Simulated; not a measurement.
Ac63+, 26 electrons, occupied as [Ar] 3d8. Calculated with a radial shooting solver on a logarithmic mesh with Libxc functionals: scalar-relativistic Kohn-Sham, LDA (Slater exchange, VWN5 correlation), spin-polarised, spherical densities, finite nucleus; open shells are filled with parallel spins first (spin-orbit coupling, left out, can overturn this in heavy ions); Fermi nuclear charge, rms radius 5.6697 fm.

Normalised radial functions P(r) = r R(r), r in bohr:

r          4s down
0.0006368   0.2332
0.0007122   0.2521
0.000803    0.2736
0.0009054   0.2966
0.001013    0.3193
0.001142    0.3449
0.001287    0.3719
0.00144     0.3982
0.001624    0.4273
0.001831    0.4573
0.002048    0.4857
0.002309    0.5162
0.002603    0.5462
0.002911    0.5732
0.003283    0.6002
0.003701    0.6242
0.00414     0.6428
0.004668    0.6574
0.005263    0.6646
0.005886    0.6632
0.006637    0.6508
0.007483    0.6252
0.00837     0.5872
0.009437    0.5293
0.01064     0.4518
0.0119      0.3603
0.01342     0.2412
0.01513     0.1007
0.01692    -0.0480
0.01908    -0.2220
0.02151    -0.4047
0.02406    -0.5744
0.02713    -0.7435
0.03059    -0.8838
0.03421    -0.9729
0.03858    -1.0058
0.04349    -0.9566
0.04865    -0.8250
0.05485    -0.5870
0.06185    -0.2556
0.06917     0.1182
0.07799     0.5499
0.08794     0.9581
0.09836     1.2573
0.1109      1.4232
0.125       1.3716
0.1399      1.0999
0.1577      0.5806
0.1778     -0.1133
0.1989     -0.8228
0.2242     -1.5203
0.2528     -2.0239
0.2828     -2.2384
0.3188     -2.1740
0.3595     -1.8588
0.4021     -1.4354
0.4533     -0.9616
0.5111     -0.5626
0.5717     -0.2989
0.6446     -0.1301
0.7268     -0.0474
0.8129     -0.0155
0.9166     -0.0038

4s down (empty): eigenvalue -4425.6 eV, 3 radial nodes at r = 0.0163, 0.0669, 0.175 bohr, <r> = 0.293 bohr, 90 % of the charge inside 0.414 bohr.

Run time: the calculation behind this took 0.12 s (wall time) on one thread (processor not recorded).
